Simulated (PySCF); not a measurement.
Vibration and rotation of CmP

ROHF constants of CmP, octet, about 7.0 electrons in the 5f shell (Mulliken) (PySCF, spin-free X2C with a Gaussian nucleus, basis sets Cm ANO-RCC-VDZP, P ANO-RCC-VDZP; masses 247.0703 and 30.9738 u):

| Item | Value |
| --- | --- |
| ωe | 420.5 cm⁻¹ |
| ωexe | 1.63 cm⁻¹ |
| Be | 0.10699 cm⁻¹ |
| αe | 0.000389 cm⁻¹ |
| D (centrifugal) | 2.77e-08 cm⁻¹ |

**Question.** Give the vibrational terms G(v) and spacings up to v = 6.

**Answer.** G(v) = ωe(v+½) − ωexe(v+½)².

| v | G(v) (cm⁻¹) | G(v) − G(v−1) | Bv (cm⁻¹) |
| --- | --- | --- | --- |
| 0 | 209.8 |  | 0.1068 |
| 1 | 627.1 | 417.2 | 0.1064 |
| 2 | 1041.1 | 414.0 | 0.1060 |
| 3 | 1451.8 | 410.7 | 0.1056 |
| 4 | 1859.2 | 407.5 | 0.1052 |
| 5 | 2263.4 | 404.2 | 0.1049 |
| 6 | 2664.4 | 400.9 | 0.1045 |

These are scalar-relativistic numbers at best; spin–orbit coupling would shift them, the dissociation energy most. UHF is strongly spin-contaminated for CmP, so the ROHF reference used there is far from stable. Hartree–Fock leaves out correlation, which carries a large part of most bond energies and some tenths to 1 eV of ionisation energies. With d or f electrons several states lie close, and the lowest PBE0 determinant need not be the measured ground state.
